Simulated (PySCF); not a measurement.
All values below come from PBE-D3(BJ)/def2-TZVP in PySCF. Gas-phase values, no solvent. One relaxed conformer stands for a flexible species; it need not be the lowest. Excitations are Tamm–Dancoff values on a coarser integration grid. The basis has no diffuse functions, so Rydberg states are missing or too high.

Reference species (SMILES): `C=[SiH]C=C` (C–C–Si–C torsion 2°) (neutral, multiplicity 1).

```yaml
T1 excitation (TDA): 2.13 eV
HOMO–LUMO gap: 2.72 eV
S1 excitation (TDA): 3.96 eV
LUMO: -2.55 eV
```

Changed species: `C=CC=[SiH2]` (C–C–C–Si torsion 180°).

**Question.** What does the change do to the T1 excitation (TDA), HOMO–LUMO gap, S1 excitation (TDA) and LUMO?

**Answer.** the T1 excitation (TDA) falls by 0.23 eV, to 1.90 eV; the HOMO–LUMO gap drops by 0.14 eV, to 2.58 eV; the S1 excitation (TDA) increases by 0.52 eV, to 4.48 eV; the LUMO rises by 0.05 eV, to -2.50 eV.
